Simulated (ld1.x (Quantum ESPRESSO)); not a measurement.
# PW91 TM dataset for In, fully relativistic all-electron reference.

ld1.x (Quantum ESPRESSO) 7.5 was run on this input:

```
&input
   title='In', zed=49., rel=2, dft='PW91', iswitch=3,
   config='[Kr] 4d10 5s2 5p1', rel_dist='average',
   nld=5, rlderiv=2.50, eminld=-8.0, emaxld=5.0, deld=0.04
 /
 &inputp
   pseudotype=2, tm=.true., lloc=2,
   nlcc=.false.,
   file_pseudopw='In.UPF', file_wfcaegen='ae.wfc', file_wfcncgen='nc.wfc', file_beta='beta', file_chi='chi'
 /
3
5S  1  0   2.00   0.00  2.30  2.30  0.0
4P  2  1   6.00   0.00  1.35  1.35  0.0
4D  3  2  10.00   0.00  1.10  1.10  0.0
 &test
   configts(1)='4p6 4d10 5s2 5p1'
 /
```

Command:

```bash
ld1.x < In.in > In.out
```

Output (shortened: banner, matrices, multipoles, cross overlaps and the repeated all-electron block are left out):

```
Program LD1 v.7.5
     --------------------------- All-electron run ----------------------------

     In
     dirac relativistic calculation

     atomic number is 49.00
     dft =PW91   lsd =0 sic =0 latt =0  beta=0.20 tr2=1.0E-14
     Exchange-correlation= PW91
                           (   1   4   2   2   0   0   0)
     mesh =1241 r(mesh) = 100.30140 a.u. xmin = -7.00 dx = 0.01250
     1 Ry =  13.60569312 eV, c = 137.03599908

     n l j   nl                  e(Ry)          e(Ha)          e(eV)
     Spin orbit split results
     1 0 0.5 1S 1( 2.00)     -2038.8700     -1019.4350    -27740.2401
     2 0 0.5 2S 1( 2.00)      -305.1982      -152.5991     -4152.4332
     2 1 0.5 2P 1( 2.00)      -284.6344      -142.3172     -3872.6486
     2 1 1.5 2P 1( 4.00)      -269.1286      -134.5643     -3661.6810
     3 0 0.5 3S 1( 2.00)       -57.9140       -28.9570      -787.9604
     3 1 0.5 3P 1( 2.00)       -49.6144       -24.8072      -675.0384
     3 1 1.5 3P 1( 4.00)       -46.8138       -23.4069      -636.9345
     4 0 0.5 4S 1( 2.00)        -8.7914        -4.3957      -119.6132
     4 1 0.5 4P 1( 2.00)        -6.0805        -3.0402       -82.7292
     4 1 1.5 4P 1( 4.00)        -5.5906        -2.7953       -76.0635
     3 2 1.5 3D 1( 4.00)       -32.1284       -16.0642      -437.1294
     3 2 2.5 3D 1( 6.00)       -31.5546       -15.7773      -429.3226
     4 2 1.5 4D 1( 4.00)        -1.4093        -0.7046       -19.1740
     4 2 2.5 4D 1( 6.00)        -1.3460        -0.6730       -18.3131
     5 0 0.5 5S 1( 2.00)        -0.6087        -0.3043        -8.2815
     5 1 0.5 5P 1( 0.33)        -0.2035        -0.1017        -2.7687
     5 1 1.5 5P 1( 0.67)        -0.1812        -0.0906        -2.4650
     Averaged results
     1 0     1S 1( 2.00)     -2038.8700     -1019.4350    -27740.2401
     2 0     2S 1( 2.00)      -305.1982      -152.5991     -4152.4332
     2 1     2P 1( 6.00)      -274.2972      -137.1486     -3732.0035
     3 0     3S 1( 2.00)       -57.9140       -28.9570      -787.9604
     3 1     3P 1( 6.00)       -47.7474       -23.8737      -649.6358
     4 0     4S 1( 2.00)        -8.7914        -4.3957      -119.6132
     4 1     4P 1( 6.00)        -5.7539        -2.8769       -78.2854
     3 2     3D 1(10.00)       -31.7841       -15.8921      -432.4453
     4 2     4D 1(10.00)        -1.3713        -0.6856       -18.6575
     5 0     5S 1( 2.00)        -0.6087        -0.3043        -8.2815
     5 1     5P 1( 1.00)        -0.1886        -0.0943        -2.5663

     final scf error:  4.1E-15 reached in  32 iterations

     Etot =  -11768.201482 Ry,   -5884.100741 Ha, -160114.537974 eV

     Ekin =   12365.889908 Ry,    6182.944954 Ha,  168246.503281 eV
     Encl =  -28557.028461 Ry,  -14278.514231 Ha, -388538.165747 eV
     Eh   =    4744.575933 Ry,    2372.287966 Ha,   64553.244139 eV
     Exc  =    -321.638862 Ry,    -160.819431 Ha,   -4376.119648 eV

     normalization and overlap integrals

     s(1S/1S) =  1.000000  <r> =   0.0297  <r2> =    0.0012  r(max) =   0.0192
     s(2S/2S) =  1.000000  <r> =   0.1281  <r2> =    0.0194  r(max) =   0.1090
     s(2P/2P) =  1.000000  <r> =   0.1084  <r2> =    0.0145  r(max) =   0.0838
     s(2P/2P) =  1.000000  <r> =   0.1137  <r2> =    0.0158  r(max) =   0.0881
     s(3S/3S) =  1.000000  <r> =   0.3484  <r2> =    0.1389  r(max) =   0.3153
     s(3P/3P) =  1.000000  <r> =   0.3394  <r2> =    0.1339  r(max) =   0.3037
     s(3P/3P) =  1.000000  <r> =   0.3505  <r2> =    0.1426  r(max) =   0.3114
     s(4S/4S) =  1.000000  <r> =   0.8478  <r2> =    0.8143  r(max) =   0.7658
     s(4P/4P) =  1.000000  <r> =   0.9010  <r2> =    0.9292  r(max) =   0.7951
     s(4P/4P) =  1.000000  <r> =   0.9315  <r2> =    0.9935  r(max) =   0.8255
     s(3D/3D) =  1.000000  <r> =   0.3223  <r2> =    0.1235  r(max) =   0.2581
     s(3D/3D) =  1.000000  <r> =   0.3258  <r2> =    0.1261  r(max) =   0.2581
     s(4D/4D) =  1.000000  <r> =   1.1733  <r2> =    1.6551  r(max) =   0.9237
     s(4D/4D) =  1.000000  <r> =   1.1904  <r2> =    1.7057  r(max) =   0.9354
     s(5S/5S) =  1.000000  <r> =   2.6034  <r2> =    7.7909  r(max) =   2.1612
     s(5P/5P) =  1.000000  <r> =   3.6080  <r2> =   15.5093  r(max) =   2.7406
     s(5P/5P) =  1.000000  <r> =   3.8035  <r2> =   17.2666  r(max) =   2.8811

     ------------------------ End of All-electron run ------------------------

     --------------------- Generating NC pseudopotential ---------------------

      Generating local pot.: lloc=2, j= 1.50, matching radius rcloc =   1.1000

      Generating local pot.: lloc=2, j= 2.50, matching radius rcloc =   1.1000

     Fully relativistic calculation: |psi|^2

     Wfc 5S LC norm =  0.99994174 SC norm =  0.00005539 missing  0.00000287

     Wfc 4P LC norm =  0.99954374 SC norm =  0.00045625 missing  0.00000000

     Wfc 4P LC norm =  0.99956854 SC norm =  0.00043144 missing  0.00000002

      Wfc   5S  rcut= 2.301  Using Troullier-Martins method

      Wfc   4P  rcut= 1.361  Using Troullier-Martins method

      Wfc   4P  rcut= 1.361  Using Troullier-Martins method

     ------------------- End of pseudopotential generation -------------------

     Computing logarithmic derivative in   2.49540
     Message from routine run_pseudo:
     Warning: convergence not achieved
     Computing logarithmic derivative in   2.49540
     Computing the partial wave expansion
     R is outside the sphere for l=    0 j= 0.50
     R is outside the sphere for l=    1 j= 0.50
     R is outside the sphere for l=    1 j= 1.50
       no projector for channel:   2
       no projector for channel:   2

     ---------------------- Testing the pseudopotential ----------------------

     In
     dirac relativistic calculation

     atomic number is 49.00   valence charge is 19.00
     dft =PW91   lsd =0 sic =0 latt =0  beta=0.20 tr2=1.0E-14
     mesh =1241 r(mesh) = 100.30140 xmin = -7.00 dx = 0.01250

     n l  j  nl             e AE (Ry)       e PS (Ry)    De AE-PS (Ry)
     2 1 0.5 4P   1( 2.00)       -6.08048       -6.08048       -0.00000
     2 1 1.5 4P   1( 4.00)       -5.59056       -5.59058        0.00002
     3 2 1.5 4D   1( 4.00)       -1.40926       -1.37098       -0.03828  !
     3 2 2.5 4D   1( 6.00)       -1.34599       -1.37098        0.02499  !
     1 0 0.5 5S   1( 2.00)       -0.60868       -0.60868        0.00000
     3 1 0.5 5P   1( 0.33)       -0.20350       -0.20816        0.00466
     3 1 1.5 5P   1( 0.67)       -0.18118       -0.18548        0.00430

     eps = 1.0E-10  iter =201

     Etot =  -11768.201482 Ry,   -5884.100741 Ha, -160114.537974 eV
     Etotps =  -295.198514 Ry,    -147.599257 Ha,   -4016.380396 eV

     Ekin =     130.245333 Ry,      65.122667 Ha,    1772.078035 eV
     Encl =    -665.929291 Ry,    -332.964646 Ha,   -9060.429576 eV
     Ehrt =     253.975310 Ry,     126.987655 Ha,    3455.510134 eV
     Ecxc =     -27.902192 Ry,     -13.951096 Ha,    -379.628657 eV
     Epseu=      14.412325 Ry,       7.206162 Ha,     196.089667 eV

     ---------------------- End of pseudopotential test ----------------------
```

Note: ghost state, extra bound levels that the all-electron valence spectrum of the same l lacks: s at -179.3 eV. A true bound ghost makes a file unfit for plane-wave use. The potential misses its own reference levels by up to 0.5 eV.

Generation and configuration tests took about 4.3 s on one core of a shared server CPU.

Transferability test of the new file with ld1.x, input:

```
&input
   title='In', zed=49., rel=2, dft='PW91', iswitch=2,
   config='[Kr] 4d10 5s2 5p1', rel_dist='average'
 /
 &test
   file_pseudo='In.UPF', nconf=8,
   configts(1)='4p6 4d10 5s2 5p1',
   configts(2)='4p6 4d10 5s2 5p0',
   configts(3)='4p6 4d10 5s1 5p0',
   configts(4)='4p6 4d10 5s0 5p0',
   configts(5)='4p6 4d10 5s2 5p0.5',
   configts(6)='4p6 4d10 5s1 5p2',
   configts(7)='4p6 4d10 5s1 5p1',
   configts(8)='4p6 4d10 5s0 5p3'
 /
```

```bash
ld1.x < In.test.in > In.test.out
```

Pseudopotential blocks of its output, shortened (energy terms left out; the distinct warnings before each block abridged to one line each):

```
     Warning: convergence not achieved
     ---------------------- Testing the pseudopotential ----------------------

     n l  j  nl             e AE (Ry)       e PS (Ry)    De AE-PS (Ry)
     2 1 0.5 4P   1( 2.00)       -6.08048       -6.08048       -0.00000
     2 1 1.5 4P   1( 4.00)       -5.59056       -5.59058        0.00002
     3 2 1.5 4D   1( 4.00)       -1.40926       -1.37098       -0.03828  !
     3 2 2.5 4D   1( 6.00)       -1.34599       -1.37098        0.02499  !
     1 0 0.5 5S   1( 2.00)       -0.60868       -0.60868        0.00000
     3 1 0.5 5P   1( 0.33)       -0.20350       -0.20816        0.00466
     3 1 1.5 5P   1( 0.67)       -0.18118       -0.18548        0.00430

     eps = 4.7E-10  iter =201

     Etot =  -11768.201482 Ry,   -5884.100741 Ha, -160114.537974 eV
     Etotps =  -295.198514 Ry,    -147.599257 Ha,   -4016.380396 eV

     ---------------------- End of pseudopotential test ----------------------

          Warning: convergence not achieved
     ---------------------- Testing the pseudopotential ----------------------

     n l  j  nl             e AE (Ry)       e PS (Ry)    De AE-PS (Ry)
     2 1 0.5 4P   1( 2.00)       -6.63154       -6.63838        0.00684  !
     2 1 1.5 4P   1( 4.00)       -6.14173       -6.14839        0.00665  !
     3 2 1.5 4D   1( 4.00)       -1.95908       -1.92628       -0.03280  !
     3 2 2.5 4D   1( 6.00)       -1.89560       -1.92628        0.03067  !
     1 0 0.5 5S   1( 2.00)       -1.10339       -1.10663        0.00324
     3 1 0.5 5P   1( 0.00)       -0.64684       -0.65629        0.00945  !
     3 1 1.5 5P   1( 0.00)       -0.61542       -0.62455        0.00913  !

     eps = 9.5E-12  iter =201

     Etot =  -11767.802367 Ry,   -5883.901184 Ha, -160109.107744 eV
     Etotps =  -294.792591 Ry,    -147.396295 Ha,   -4010.857525 eV
     dEtot_ae =       0.399115 Ry
     dEtot_ps =       0.405924 Ry,   Delta E=      -0.006809 Ry

     ---------------------- End of pseudopotential test ----------------------

          Warning: convergence not achieved
     ---------------------- Testing the pseudopotential ----------------------

     n l  j  nl             e AE (Ry)       e PS (Ry)    De AE-PS (Ry)
     2 1 0.5 4P   1( 2.00)       -7.41082       -7.41060       -0.00023
     2 1 1.5 4P   1( 4.00)       -6.92098       -6.92114        0.00016
     3 2 1.5 4D   1( 4.00)       -2.72881       -2.69194       -0.03687  !
     3 2 2.5 4D   1( 6.00)       -2.66451       -2.69194        0.02743  !
     1 0 0.5 5S   1( 1.00)       -1.74572       -1.75027        0.00455
     3 1 0.5 5P   1( 0.00)       -1.22676       -1.23918        0.01242  !
     3 1 1.5 5P   1( 0.00)       -1.18410       -1.19636        0.01226  !

     eps = 1.4E-10  iter =201

     Etot =  -11766.382036 Ry,   -5883.191018 Ha, -160089.783145 eV
     Etotps =  -293.368481 Ry,    -146.684240 Ha,   -3991.481520 eV
     dEtot_ae =       1.819446 Ry
     dEtot_ps =       1.830034 Ry,   Delta E=      -0.010587 Ry

     ---------------------- End of pseudopotential test ----------------------

          ---------------------- Testing the pseudopotential ----------------------

     n l  j  nl             e AE (Ry)       e PS (Ry)    De AE-PS (Ry)
     2 1 0.5 4P   1( 2.00)       -8.26108       -8.25383       -0.00725  !
     2 1 1.5 4P   1( 4.00)       -7.77081       -7.76472       -0.00609  !
     3 2 1.5 4D   1( 4.00)       -3.56462       -3.52438       -0.04024  !
     3 2 2.5 4D   1( 6.00)       -3.49926       -3.52438        0.02512  !
     1 0 0.5 5S   1( 0.00)       -2.44106       -2.44872        0.00766  !
     3 1 0.5 5P   1( 0.00)       -1.86521       -1.88135        0.01614  !
     3 1 1.5 5P   1( 0.00)       -1.81106       -1.82727        0.01621  !

     eps = 6.0E-16  iter = 14

     Etot =  -11764.293408 Ry,   -5882.146704 Ha, -160061.365914 eV
     Etotps =  -291.273911 Ry,    -145.636955 Ha,   -3962.983442 eV
     dEtot_ae =       3.908074 Ry
     dEtot_ps =       3.924604 Ry,   Delta E=      -0.016529 Ry

     ---------------------- End of pseudopotential test ----------------------

          Warning: convergence not achieved
     ---------------------- Testing the pseudopotential ----------------------

     n l  j  nl             e AE (Ry)       e PS (Ry)    De AE-PS (Ry)
     2 1 0.5 4P   1( 2.00)       -6.33849       -6.34184        0.00335
     2 1 1.5 4P   1( 4.00)       -5.84862       -5.85190        0.00327
     3 2 1.5 4D   1( 4.00)       -1.66696       -1.63143       -0.03552  !
     3 2 2.5 4D   1( 6.00)       -1.60361       -1.63143        0.02782  !
     1 0 0.5 5S   1( 2.00)       -0.84347       -0.84516        0.00169
     3 1 0.5 5P   1( 0.17)       -0.41292       -0.41996        0.00704  !
     3 1 1.5 5P   1( 0.33)       -0.38613       -0.39281        0.00669  !

     eps = 4.2E-11  iter =201

     Etot =  -11768.056759 Ry,   -5884.028379 Ha, -160112.568911 eV
     Etotps =  -295.050983 Ry,    -147.525491 Ha,   -4014.373128 eV
     dEtot_ae =       0.144723 Ry
     dEtot_ps =       0.147531 Ry,   Delta E=      -0.002808 Ry

     ---------------------- End of pseudopotential test ----------------------

          Warning: convergence not achieved
     ---------------------- Testing the pseudopotential ----------------------

     n l  j  nl             e AE (Ry)       e PS (Ry)    De AE-PS (Ry)
     2 1 0.5 4P   1( 2.00)       -6.20318       -6.19138       -0.01180  !
     2 1 1.5 4P   1( 4.00)       -5.71325       -5.70215       -0.01110  !
     3 2 1.5 4D   1( 4.00)       -1.52750       -1.48136       -0.04614  !
     3 2 2.5 4D   1( 6.00)       -1.46386       -1.48136        0.01751  !
     1 0 0.5 5S   1( 1.00)       -0.68109       -0.67959       -0.00150
     3 1 0.5 5P   1( 0.67)       -0.25715       -0.26074        0.00359
     3 1 1.5 5P   1( 1.33)       -0.23181       -0.23514        0.00333

     eps = 5.1E-10  iter =201

     Etot =  -11767.770694 Ry,   -5883.885347 Ha, -160108.676807 eV
     Etotps =  -294.772436 Ry,    -147.386218 Ha,   -4010.583310 eV
     dEtot_ae =       0.430788 Ry
     dEtot_ps =       0.426078 Ry,   Delta E=       0.004710 Ry

     ---------------------- End of pseudopotential test ----------------------

          Warning: convergence not achieved
     ---------------------- Testing the pseudopotential ----------------------

     n l  j  nl             e AE (Ry)       e PS (Ry)    De AE-PS (Ry)
     2 1 0.5 4P   1( 2.00)       -6.75095       -6.74444       -0.00652  !
     2 1 1.5 4P   1( 4.00)       -6.26109       -6.25516       -0.00593  !
     3 2 1.5 4D   1( 4.00)       -2.07365       -2.03196       -0.04169  !
     3 2 2.5 4D   1( 6.00)       -2.00980       -2.03196        0.02215  !
     1 0 0.5 5S   1( 1.00)       -1.17566       -1.17706        0.00140
     3 1 0.5 5P   1( 0.33)       -0.70480       -0.71248        0.00768  !
     3 1 1.5 5P   1( 0.67)       -0.67101       -0.67846        0.00745  !

     eps = 4.0E-10  iter =201

     Etot =  -11767.316669 Ry,   -5883.658335 Ha, -160102.499485 eV
     Etotps =  -294.313002 Ry,    -147.156501 Ha,   -4004.332391 eV
     dEtot_ae =       0.884813 Ry
     dEtot_ps =       0.885512 Ry,   Delta E=      -0.000699 Ry

     ---------------------- End of pseudopotential test ----------------------

          ---------------------- Testing the pseudopotential ----------------------

     n l  j  nl             e AE (Ry)       e PS (Ry)    De AE-PS (Ry)
     2 1 0.5 4P   1( 2.00)       -6.31543       -6.29198       -0.02344  !
     2 1 1.5 4P   1( 4.00)       -5.82545       -5.80346       -0.02199  !
     3 2 1.5 4D   1( 4.00)       -1.63503       -1.58156       -0.05347  !
     3 2 2.5 4D   1( 6.00)       -1.57103       -1.58156        0.01053  !
     1 0 0.5 5S   1( 0.00)       -0.74430       -0.74207       -0.00222
     3 1 0.5 5P   1( 1.00)       -0.30418       -0.30708        0.00290
     3 1 1.5 5P   1( 2.00)       -0.27625       -0.27894        0.00270

     eps = 3.5E-15  iter = 15

     Etot =  -11767.320742 Ry,   -5883.660371 Ha, -160102.554893 eV
     Etotps =  -294.327465 Ry,    -147.163733 Ha,   -4004.529168 eV
     dEtot_ae =       0.880740 Ry
     dEtot_ps =       0.871049 Ry,   Delta E=       0.009691 Ry

     ---------------------- End of pseudopotential test ----------------------
```
